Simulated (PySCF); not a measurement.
PySCF input:

```python
from pyscf import gto, scf, dft

mol = gto.M(
    atom='''
    Sb    0.02374638   -0.01419423    0.32164804
    F     0.65368493    1.21433598   -0.91274954
    F    -0.78824778   -1.13390200   -0.90992269
    ''',
    basis='def2-tzvpd',
    ecp='def2-tzvp',
    charge=1,
    spin=0,
    verbose=4,
)

mf = dft.RKS(mol, xc='pw6b95').density_fit(auxbasis='def2-universal-jkfit')
mf.grids.level = 3
mf.conv_tol = 1e-9
mf.max_cycle = 100
mf.max_memory = 1500
mf.kernel()
if not mf.converged:
    mf = mf.newton()
    mf.kernel(mf.make_rdm1())
mf.analyze()
```

Problem. Which total energy does the run end on?

Solution. -440.11092 Eh (PW6B95/def2-TZVPD).
